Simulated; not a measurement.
Cartesian coordinates in Å:
```
C 0.298 -1.328 -0.471
C 0.844 -0.777 0.684
N 0.857 0.528 0.873
C 0.121 1.365 -0.053
Ga -1.454 0.111 -0.530
H 0.545 -0.864 -1.423
H 0.208 -2.406 -0.510
H 1.189 -1.390 1.513
H 1.226 0.900 1.732
H -0.122 2.309 0.434
H 0.718 1.582 -0.946
H -2.409 -0.167 0.700
H -2.021 0.136 -2.004
```

Charge 0, multiplicity 1.

(1) List the ωB97M-V/def2-TZVPP orbital energies in eV (the Gaussian-basis code of the program). (Best estimate.)

Answers

(1) The program gave: Occupied: -10152.16, -1255.67, -1109.84, -1109.77, -1109.77, -396.25, -283.61, -281.71, -281.16, -153.02, -105.46, -105.30, -105.28, -30.07, -24.72, -24.52, -24.47, -24.42, -24.39, -23.91, -22.16, -19.16, -18.15, -15.92, -15.35, -14.31, -13.80, -13.37, -12.25, -9.72, -9.70, -8.71. Lowest empty: 1.02, 2.00, 2.64, 2.95, 3.55, 3.76, 4.21, 4.64.

Wall time of a run on this molecule (13 atoms): wB97M-V/def2-TZVPP single point, 3.9 s. It ran on one NVIDIA H100 GPU, with 2 threads of AMD EPYC 7R13. The host and GPU were shared with other jobs. The program was a development build.
